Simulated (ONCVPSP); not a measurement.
# Building the ONCV potential for At (Z = 85) (LDA (Perdew-Wang 92), scalar-relativistic).

The input file (ONCVPSP 4.0.1):

```
# ATOM AND REFERENCE CONFIGURATION
# atsym  z   nc   nv     iexc    psfile
  At 85.00   13    2  -001012      upf
#
#   n    l    f
    1    0    2.00
    2    0    2.00
    2    1    6.00
    3    0    2.00
    3    1    6.00
    3    2   10.00
    4    0    2.00
    4    1    6.00
    4    2   10.00
    4    3   14.00
    5    0    2.00
    5    1    6.00
    5    2   10.00
    6    0    2.00
    6    1    5.00
#
# PSEUDOPOTENTIAL AND OPTIMIZATION
# lmax
    1
#
#   l,   rc,      ep,       ncon, nbas, qcut
    0    1.30    0.00    4    7    4.10
    1    2.35    0.00    5    9    3.20
#
# LOCAL POTENTIAL
# lloc, lpopt,  rc(5),   dvloc0
    4    5    1.05    0.00
#
# VANDERBILT-KLEINMAN-BYLANDER PROJECTORs
# l, nproj, debl
    0    2    1.10
    1    2    1.60
#
# MODEL CORE CHARGE
# icmod, fcfact, rcfact
    1    0.65    0.00
#
# LOG DERIVATIVE ANALYSIS
# epsh1, epsh2, depsh
   -2.00    5.00    0.02
#
# OUTPUT GRID
# rlmax, drl
    6.00    0.01
#
# TEST CONFIGURATIONS
# ncnf
    4
# nvcnf
#   n    l    f
    2
    6    0    2.00
    6    1    4.00
#
    2
    6    0    2.00
    6    1    3.00
#
    2
    6    0    2.00
    6    1    2.00
#
    2
    6    0    1.00
    6    1    6.00
#
```

Command:

```bash
oncvpsp.x < At.dat > At.out
```

Resulting log (shortened: citation, most of the input echo, consistency checks and plot data are left out):

```
ONCVPSP  (Optimized Norm-Conservinng Vanderbilt PSeudopotential)
scalar-relativistic version 4.0.1

#   n    l    f        energy (Ha)
    1    0    2.00    -3.5231924E+03
    2    0    2.00    -6.3876268E+02
    2    1    6.00    -5.4329903E+02
    3    0    2.00    -1.5583733E+02
    3    1    6.00    -1.2876719E+02
    3    2   10.00    -1.0242588E+02
    4    0    2.00    -3.6673992E+01
    4    1    6.00    -2.7809846E+01
    4    2   10.00    -1.7952549E+01
    4    3   14.00    -7.1604828E+00
    5    0    2.00    -6.8622469E+00
    5    1    6.00    -4.2962436E+00
    5    2   10.00    -1.4603595E+00
    6    0    2.00    -7.2257449E-01
    6    1    5.00    -2.5167989E-01

Reference configufation results
  iterations    24
  all-electron total energy (Ha)   -2.28559564D+04

Begin loop to  construct optimized pseudo wave functions
and semi-local pseudopoentials for all angular momenta

   Wellstate for l =  0  n =  7
     eigenvalue =   0.3774
     asymptotic potential =   0.8774
     half-point radius =  4.4022

Calculating optimized projector #   1

 for l=   0

    Fraction of norm inside rc  0.128095
    Optimizing pswf for qcut=   4.10 a_B^-1,  ecut=   8.42 Ha

optimize: ERROR ps0norm > uunorm, code will stop
```

The run stopped because the continuity conditions at rc already need more norm inside rc than the all-electron wave has, so norm conservation cannot be met.

The run took about 0.31 s on one core of a shared server CPU.
